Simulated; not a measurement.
Reactions of AlFH2S (`[F][AlH][SH]`).

Calculated with an electronic-structure code (gas phase, PBE0-D4/def2-TZVP geometries, no zero-point term in ΔE). CCSD(T)/CBS is the MP2 limit (def2-TZVPP, def2-QZVPP) plus CCSD(T) − MP2 in def2-TZVPP, frozen cores. This one scheme is used for every species. Elements past krypton have def2 core potentials. For Ge, Zr outer-core shells are correlated without core-valence functions, which leaves a few kJ/mol of doubt a bond. Scalar relativity is left out up to krypton. Each species was taken in one conformer, which may not be the lowest.

Q: Order these by ΔE at CCSD(T)/CBS, lowest first. (An estimate is asked.)
A. `[F][AlH][SH]` + `O=C=[N][Zr]([OH])([F])[Cl]` → `O=C=[N][AlH][F]` + `[OH][Zr]([F])([SH])[Cl]`
B. `[F][AlH][SH]` + `CC(C)BN` → `C[CH](C)[AlH][SH]` + `NBF`
C. `[F][AlH][SH]` + `[SiH3][O][Al]([O][SiH3])[O][SiH3]` → `[F][Al]([SH])[O][SiH3]` + `[SiH3][O][AlH][O][SiH3]`
D. `[F][AlH][SH]` + `[OH][GeH]([F])[S][SiH3]` → `[SiH3][S][AlH][SH]` + `[OH][GeH]([F])[F]`
E. `[F][AlH][SH]` + `N=C[SiH3]` → `N=[CH][Al]([F])[SH]` + SiH₄
F. `[F][AlH][SH]` + `[SiH3]C1C=C1` → `[SiH3][AlH][SH]` + `FC1C=C1`
G. `[F][AlH][SH]` + `NB(O)F` → `[OH][Al]([F])[SH]` + `NBF`

A: G (-25.4 kJ/mol), E (-13.3 kJ/mol), C (-3.4 kJ/mol), A (+8.7 kJ/mol), D (+50.2 kJ/mol), B (+65.2 kJ/mol), F (+219.9 kJ/mol).

Largest T1 diagnostic: 0.017, for `O=C=[N][Zr]([OH])([F])[Cl]`.

Wall-clock times of runs on species here: CCSD(T)/def2-QZVPP single point (4 runs), 5.5 s to 4.3 min each. They ran on 2 threads of AMD EPYC 7R13 (where recorded), plus one NVIDIA H100 GPU for one of the runs. Some shared hosts and GPUs; development build.
